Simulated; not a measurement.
Q: The mean radii <r> (bohr) of the occupied orbitals of an atom or ion are listed with their occupations. All-electron calculation, Dirac Kohn-Sham, Wu-Cohen GGA, spin-unpolarised, spherical densities, point nucleus. Program: a radial shooting solver on a logarithmic mesh with Libxc functionals.

| orbital | occ. | <r> |
|---|---|---|
| 1s1/2 | 2 | 0.01026 |
| 2s1/2 | 2 | 0.04220 |
| 2p1/2 | 2 | 0.03314 |
| 2p3/2 | 4 | 0.04605 |
| 3s1/2 | 2 | 0.1116 |
| 3p1/2 | 2 | 0.1037 |
| 3p3/2 | 4 | 0.1268 |
| 3d3/2 | 4 | 0.1082 |
| 3d5/2 | 6 | 0.1145 |
| 4s1/2 | 2 | 0.2399 |
| 4p1/2 | 2 | 0.2362 |
| 4p3/2 | 4 | 0.2786 |
| 4d3/2 | 4 | 0.2704 |
| 4d5/2 | 6 | 0.2818 |
| 4f5/2 | 6 | 0.2616 |
| 4f7/2 | 8 | 0.2669 |
| 5s1/2 | 2 | 0.4777 |
| 5p1/2 | 2 | 0.4881 |
| 5p3/2 | 4 | 0.5732 |
| 5d3/2 | 4 | 0.6110 |
| 5d5/2 | 6 | 0.6373 |
| 6s1/2 | 2 | 0.9990 |
| 6p1/2 | 2 | 1.081 |
| 5f5/2 | 6 | 0.7686 |
| 5f7/2 | 8 | 0.7882 |
| 6p3/2 | 4 | 1.331 |
| 7s1/2 | 2 | 2.684 |
| 6d3/2 | 4 | 1.900 |
| 6d5/2 | 3 | 2.089 |

Name the element and its charge. Open shells, if any, fill j = l - 1/2 first.

A: Z = 109, meitnerium, charge 0: Mt in [Rn] 5f14 6d7 7s2. The 1s radius gives Z: for a bare nucleus <r> = (2 gamma + 1)/(2Z) with gamma = sqrt(1 - (Z/c)^2), 0.01015 bohr for Z = 109, and screening makes it slightly larger (0.01026 here). The occupations add up to 109, and the charge is Z minus that.

Time and hardware: the run behind this took 0.24 s on one thread (processor not recorded).
